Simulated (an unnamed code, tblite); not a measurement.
Removing and adding an electron: Cu(amdMe)(C2H4) (C₆H₁₃CuN₂). Total charge 0; singlet. Geometry: PBE-D4/def2-SVP. The unnamed code, gas phase; energy differences of separate SCF runs; the oxidised species was run as a doublet alone; the reduced species was run as a doublet alone.

```xyz
22

Cu    0.128    0.267    1.301
N    -0.004   -1.163   -0.100
C     0.010   -2.576   -0.352
C    -0.122   -0.226   -1.049
C    -0.262   -0.505   -2.525
N    -0.111    1.014   -0.543
C    -0.207    2.196   -1.351
H    -0.917   -2.953   -0.851
H     0.091   -3.120    0.611
H     0.872   -2.914   -0.979
H    -1.248   -0.151   -2.893
H    -0.169   -1.581   -2.760
H     0.509    0.050   -3.099
H    -0.259    3.090   -0.698
H    -1.115    2.220   -2.002
H     0.671    2.348   -2.029
C     0.310    1.334    2.975
C     0.376   -0.043    3.254
H     1.227    1.944    2.905
H    -0.624    1.901    3.134
H    -0.504   -0.587    3.638
H     1.347   -0.545    3.409
```

The xTB rows come from tblite. HOMO above LUMO, or a gap near zero within one spin, warns that the state may not be the lowest or that an electron is smeared out.

| level | −HOMO (eV) | vertical IE (eV) | −LUMO (eV) | vertical EA (eV) | HOMO–LUMO gap (eV) | IE − EA (eV) | remarks |
| --- | --- | --- | --- | --- | --- | --- | --- |
| GFN1-xTB | 9.65 | 12.52 | 7.27 | 4.34 | 2.38 | 8.18 | – |
| PBE-D4/def2-TZVP | 4.08 | 6.77 | 1.46 | -1.05 | 2.62 | 7.81 | HOMO above zero (-1 doublet), gap within one spin near zero (-1 doublet), restricted SCF unstable in HF (singlet) |
| PBE0-D4/def2-TZVP | 5.15 | 6.75 | 0.54 | -1.15 | 4.61 | 7.90 | HOMO above zero (-1 doublet), restricted SCF unstable in HF (singlet) |

(1) Estimate the rows for GFN2-xTB, CAM-B3LYP-D4/def2-TZVP.

## Answers

(1) 
| level | −HOMO (eV) | vertical IE (eV) | −LUMO (eV) | vertical EA (eV) | HOMO–LUMO gap (eV) | IE − EA (eV) | remarks |
| --- | --- | --- | --- | --- | --- | --- | --- |
| GFN2-xTB | 8.94 | 11.83 | 6.38 | 3.27 | 2.56 | 8.56 | – |
| CAM-B3LYP-D4/def2-TZVP | 6.41 | 6.81 | -0.57 | -1.13 | 6.98 | 7.94 | HOMO above zero (-1 doublet), restricted SCF unstable in HF (singlet) |

   A HOMO above zero means that the electron is unbound at that level or that self-interaction error raises the level; the energy of removing that electron tells which. Raw xTB energy differences between charge states are shifted by several eV; the methods need an empirical correction for them. Sets without diffuse functions give affinities that are too small. A negative affinity means that the extra electron isn't bound; its size then hangs on the basis.

Wall times with 22 atoms in the input: PBE0-D4/def2-TZVP single point in the unnamed code (3 runs), 2.2 to 7 s each on one NVIDIA H100 GPU, with 2 threads; PBE-D4/def2-TZVP single point in the unnamed code (3 runs), 2.6 to 6 s each on one NVIDIA H100 GPU, with 2 threads; CAM-B3LYP-D4/def2-TZVP single point in the unnamed code (3 runs), 2.4 to 7.5 s each on one NVIDIA H100 GPU, with 2 threads. They ran on 2 threads of AMD EPYC 7R13, plus one NVIDIA H100 GPU. The times give a sense of scale, and aren't a controlled comparison. The hosts and some GPUs were shared with other jobs. The unnamed code was a development build.
